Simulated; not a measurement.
`O[SiH2][SnH2][Cl]` + `CN[SiH2]F` → `CN([SiH2]O)[SiH2]F` + `[Cl][SnH3]`  (cleavage of the Si–Sn bond)

Program: an electronic-structure code. Geometries: PBE0-D4/def2-TZVP. ΔE: electronic, gas phase. CCSD(T)/CBS is the MP2 limit (def2-TZVPP, def2-QZVPP) plus CCSD(T) − MP2 in def2-TZVPP, frozen cores. Functionals use def2-TZVPP. def2 core potentials past Kr. For Sn outer-core shells are correlated without core-valence functions, which leaves a few kJ/mol of doubt a bond. One conformer a species, not always the lowest.

Question: Is it downhill or uphill in electronic energy at CCSD(T)/CBS, and by how much? (An estimate is asked.)

Answer: the program gave: Downhill: ΔE = -0.45 eV.

Question: What do these levels give: PBE-D4, r2SCAN-D4, ωB97X-V, PBE, r2SCAN, PBE0, HF/def2-TZVPP, MP2/def2-TZVPP, SCS-MP2/def2-TZVPP, CCSD(T)/def2-TZVPP, SCS-MP2/def2-QZVPP, HF/CBS(def2)? (Estimate.)

Answer: the program gave: PBE-D4 -0.28, r2SCAN-D4 -0.41, ωB97X-V -0.48, PBE -0.25, r2SCAN -0.40, PBE0 -0.33, HF/def2-TZVPP -0.59, MP2/def2-TZVPP -0.55, SCS-MP2/def2-TZVPP -0.57, CCSD(T)/def2-TZVPP -0.54, SCS-MP2/def2-QZVPP -0.53, HF/CBS(def2) -0.60 eV.

Largest T1 diagnostic among the species: 0.012.

The D4 term adds −0.04 eV with B3LYP and −0.03 eV with PBE0; it sums over pairs of atoms, weighted by their polarisabilities, and B3LYP, whose exchange is more repulsive, gets the larger term. From PBE to PBE0 (25 % exact exchange), in def2-TZVPP and without D4, ΔE moves by −0.08 eV. In def2-TZVPP, CCSD(T) changes the Hartree–Fock value by +0.05 eV (the triples alone add +0.00 eV) and MP2 changes it by +0.04 eV.

B3LYP here is the variant with VWN-RPA as its local correlation; programs differ in this.

Wall-clock times of runs on species here (5 to 14 atoms): PBE-D4/def2-TZVPP single point (4 runs), 1.1 to 5.5 s each on 2 to 4 threads, plus one NVIDIA H100 GPU for one of the runs; PBE0-D4/def2-TZVP vibrational analysis (3 runs), 15 s to 3.2 min each on 2 threads, plus one NVIDIA H100 GPU for one of the runs. They ran on AMD EPYC 7R13 or Arm Neoverse V1 (where recorded). Some hosts and some GPUs were shared, so the times are rough. The program was a development build.
